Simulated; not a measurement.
Starting geometry of a relaxation: [H7Si3]+ (intended: bonds 7 H–Si, 2 Si–Si), torsions set: Si1-Si2-Si3-H8 = -60 deg, H4-Si1-Si2-Si3 = 120 deg; pre-relaxed with PBE/def2-TZVP. The geometry shown is the pre-relaxed one.

```xyz
10

Si     2.0933     0.3101     0.2683
Si     0.0392    -0.5225    -0.5504
Si    -2.1646     0.0362     0.1000
H      2.7688    -0.9316     0.7521
H      1.8195     1.3164     1.3259
H      2.7320     0.8605    -0.9648
H      0.2044    -1.5461    -1.6333
H     -2.1558    -0.2540     1.5653
H     -3.1256    -0.7738    -0.6920
H     -2.2110     1.5049    -0.1711
```
Charge +1, spin multiplicity 1.

Problem. Where does a relaxation with frozen-core MP2/def2-TZVP, restricted take it?

Solution. After 7 energy evaluations the energy has fallen by 0.029 eV and the intended bonds are there. The end point (Cs): first-order saddle, 51i cm⁻¹. The set torsions now read -57, 120°. The lowest imaginary mode moves mainly H10, H8, H9. The symmetry of the start probably held the run here.
Pushed off the saddle, the structure relaxes by a further 0.006 eV and now the bonds are those of the previous point (now against before: another conformation, H–Si–Si–Si torsions 8/112/129/130° against 0/57/60/120/121/179°). The end point (C2): minimum. The set torsions now read -8, 112°.

Final geometry:
Bond lengths (Å): Si1–Si2 2.378, Si1–H4 1.475, Si1–H5 1.469, Si1–H6 1.472, Si2–Si3 2.378, Si2–H7 1.478, Si3–H8 1.469, Si3–H9 1.472, Si3–H10 1.475; angles (°): Si2–Si1–H4 101.7, Si2–Si1–H5 107.0, Si2–Si1–H6 104.1, H4–Si1–H5 114.0, H4–Si1–H6 113.6, H5–Si1–H6 114.7, Si1–Si2–Si3 131.8, Si1–Si2–H7 114.1, Si3–Si2–H7 114.1, Si2–Si3–H8 107.0, Si2–Si3–H9 104.1, Si2–Si3–H10 101.7, H8–Si3–H9 114.7, H8–Si3–H10 114.0, H9–Si3–H10 113.6.

Another start of this set ends 0.063 eV lower at this level (bonds 8 H–Si, 2 Si–Si; C1). Bonds are judged by distance (1.2 times the sum of covalent radii, 1.32 for bridging hydrogen, 1.5 where pieces are held stiffly; atoms across a flat four-ring of two O, N, S or halogen bridges, and doubly bridged s-block atoms, are not joined).

The first relaxation and Hessian took roughly 11 core-minutes.
